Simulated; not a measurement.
Program: an electronic-structure code. Geometries: PBE0-D4/def2-TZVP. ΔE: electronic, gas phase. CCSD(T)/CBS is the MP2 limit (def2-TZVPP, def2-QZVPP) plus CCSD(T) − MP2 in def2-TZVPP, frozen cores. This one scheme is used for every species. Functionals use def2-TZVPP. B3LYP here is the variant with VWN-RPA as its local correlation; programs differ in this. One conformer a species, not always the lowest.

Reaction (redistribution): `CO[SiH](F)SC` + `[SiH3]BCl` → `CS[SiH](F)[SiH3]` + `COBCl`

Q: Is it downhill or uphill in electronic energy at CCSD(T)/CBS, and by how much? (Estimate.)

A: The calculation gave: Downhill: ΔE = -47.2 kJ/mol.

Q: What do these levels give: PBE-D4, PBE0-D4, B3LYP-D4, ωB97X-V, B2PLYP, r2SCAN, PBE0, B3LYP, MP2/def2-TZVPP, CCSD(T)/def2-TZVPP, MP2/def2-QZVPP, HF/CBS(def2)? (Estimate.)

A: the program gave: PBE-D4 -63.6, PBE0-D4 -58.5, B3LYP-D4 -52.7, ωB97X-V -49.9, B2PLYP -51.3, r2SCAN -54.2, PBE0 -59.6, B3LYP -55.0, MP2/def2-TZVPP -47.8, CCSD(T)/def2-TZVPP -48.1, MP2/def2-QZVPP -47.0, HF/CBS(def2) -39.5 kJ/mol.

Largest T1 diagnostic among the species: 0.014.

In def2-TZVPP, CCSD(T) changes the Hartree–Fock value by −7.8 kJ/mol (the triples alone add −2.1 kJ/mol) and MP2 changes it by −7.5 kJ/mol. From PBE to PBE0 (25 % exact exchange), in def2-TZVPP and without D4, ΔE moves by +5.4 kJ/mol.

Wall times of runs on species here (7 to 13 atoms): PBE0-D4/def2-TZVPP single point (4 runs), 2.1 to 8 s each on 2 to 4 threads, plus one NVIDIA H100 GPU for one of the runs; PBE0-D4/def2-TZVP vibrational analysis (2 runs), 48 to 84 s each on 2 threads. They ran on AMD EPYC 7R13 or Intel Xeon Platinum 8488C (where recorded). Some hosts and some GPUs were shared, so the times are rough. The program was a development build.
